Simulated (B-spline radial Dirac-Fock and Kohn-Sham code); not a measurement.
ΔSCF core binding energies without Breit or QED terms, calculated with a radial atomic solver.

A sound run for atomic radium, configuration [Rn] 7s2: The ground state converged in 11 iterations, with total energy -25027.90534 Ha, virial ratio 1.83614 and highest orbital energy -4.52 eV. ΔSCF binding energies: K (1s) 104546.6 eV, L3 (2p3/2) 15502.0 eV, M5 (3d5/2) 3119.9 eV.

A second run, with one unsound setting: The ground state converged in 11 iterations, with total energy -25027.72374 Ha, virial ratio 1.83614 and highest orbital energy -4.52 eV. ΔSCF binding energies: K (1s) 104546.7 eV, L3 (2p3/2) 15502.2 eV, M5 (3d5/2) 3120.1 eV.

```
iter   energy (Ha)        error
   1   -25026.35747713  2.96e+00
   2   -25027.58971160  1.51e-01
   3   -25027.71604328  4.77e-02
   4   -25027.72253458  2.07e-02
   5   -25027.72363298  3.82e-03
   6   -25027.72372850  1.05e-03
   7   -25027.72374037  2.06e-04
   8   -25027.72374228  6.86e-05
   9   -25027.72374254  9.64e-06
  11   -25027.72374255  3.41e-07
```

Q: Which fault fits the second run best?
A. spline order too low
B. damping too heavy
C. unbound anion
D. too few iterations

A: A. The input had order = 4: order is too low for an accurate radial basis.
